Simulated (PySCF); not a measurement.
Computed with ωB97X-D3(BJ)/def2-TZVP // PBE0-D3(BJ)/def2-SVP (PySCF). All species are isolated molecules in the gas phase. One relaxed conformer stands for a flexible species; it need not be the lowest. Delta-SCF ions had no search for a lower state. 

Reference species (SMILES): `C[N](C)[In]([N](C)C)[N](C)C` (neutral, multiplicity 1).

```
Quantity                                  Result
--------------------------------------  --------
S1 oscillator strength                     0.011
vertical ionisation energy (Delta-SCF)   7.65 eV
HOMO                                    -8.03 eV
```

After one change: the S1 oscillator strength decreases by 0.011; the vertical ionisation energy (Delta-SCF) rises by 2.53 eV; the HOMO falls by 2.11 eV.

**Question.** Which change was made? The new species is one of these.
A. `C[N](C)[In]([I])[N](C)C` (C–N–In–I torsion -178°, I–In–N–C torsion 2°)
B. `[I][In]([I])[I]`
C. `C[N](C)[In]([I])[I]` (C–N–In–I torsion 180°)

**Answer.** B, `[I][In]([I])[I]`
